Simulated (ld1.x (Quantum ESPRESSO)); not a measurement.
Scattering properties, ultrasoft potential for lanthanum

ld1.x (Quantum ESPRESSO) 7.5 input, shortened:

```
&input
   title='La', zed=57., rel=0, dft='PBE', iswitch=3,
   config='[Xe] 4f0 5d1 6s2 6p0'
 /
 &inputp
   pseudotype=3, tm=.true., lloc=-1, rcloc=2.80,
   nlcc=.false.,
   which_augfun='PSQ', rmatch_augfun_nc=.true.
 /
8
5S  1  0   2.00   0.00  2.50  3.20  0.0
6S  2  0   2.00   0.00  2.50  3.20  0.0
5P  2  1   6.00   0.00  2.55  2.75  0.0
6P  3  1   0.00   0.00  2.55  2.75  0.0
5D  3  2   1.00   0.00  1.95  2.75  0.0
5D  3  2   0.00   0.05  1.95  2.75  0.0
4F  4  3   0.00   0.00  1.65  1.85  0.0
4F  4  3   0.00   3.05  1.65  1.85  0.0
 &test
   configts(1)='4f0 5s2 5p6 5d1 6s2 6p0'
 /
```

The phase is arctan(r·u′/u) with u = r·R(r), unwrapped; energies in Ry, scanned from -5 to 5 Ry. A pole is an energy at which the radial function vanishes at the test radius. The pseudo phase is shifted by a multiple of π to meet the all-electron one at the reference energy, and phase errors are pseudo minus all-electron; the curves can meet again beyond the range given. Levels narrower than the energy grid can be missing from the lists of poles.

| channel | radius (bohr) | reference energy (Ry) | poles, all-electron | poles, pseudo | unbroken range about the reference energy with phases within 0.05 rad | phase error 1 Ry above the reference energy (rad) |
| --- | --- | --- | --- | --- | --- | --- |
| s | 3.49 | -0.26 | -2.61, 1.72 | -2.61, 1.78 | below 3.3 | +0.004 |
| p | 3.49 | -0.11 | -1.55, 2.50 | -1.55, -1.48, 2.40 | -1.4 to 4.5 | -0.019 |
| d | 3.49 | -0.27 | 0.15, 4.09 | 0.15, 4.33 | below 1.8 | +0.000 |
| f | 3.49 | -0.57 | -0.56, 2.25 | -0.56, 2.28 | below 0.5 | +0.033 |

The ghost test of this file was not conclusive. Its overlap operator is not positive definite in a basis up to 400 Ry (lowest eigenvalue p -0.51), so the file is unfit for use: the generalised eigenproblem breaks down once the basis is large enough, and its test numbers describe a broken file.

Phases in the f channel:

| E (Ry) | all-electron | pseudo |
| --- | --- | --- |
| -5.00 | 1.447 | 1.447 |
| -4.48 | 1.441 | 1.441 |
| -3.96 | 1.433 | 1.433 |
| -3.44 | 1.424 | 1.424 |
| -2.92 | 1.413 | 1.413 |
| -2.40 | 1.399 | 1.399 |
| -1.88 | 1.379 | 1.380 |
| -1.36 | 1.351 | 1.353 |
| -0.84 | 1.293 | 1.296 |
| -0.32 | -1.843 | -1.838 |
| 0.20 | -1.995 | -1.978 |
| 0.72 | -2.501 | -2.401 |
| 1.24 | -4.147 | -4.038 |
| 1.76 | -4.579 | -4.559 |
| 2.28 | -4.719 | -4.713 |
| 2.80 | -4.817 | -4.816 |
| 3.32 | -4.951 | -4.949 |
| 3.84 | -5.411 | -5.331 |
| 4.36 | -7.264 | -7.018 |
| 4.88 | -7.651 | -7.568 |

The calculation behind this took 1.3 s (wall time) on one thread (processor not recorded).
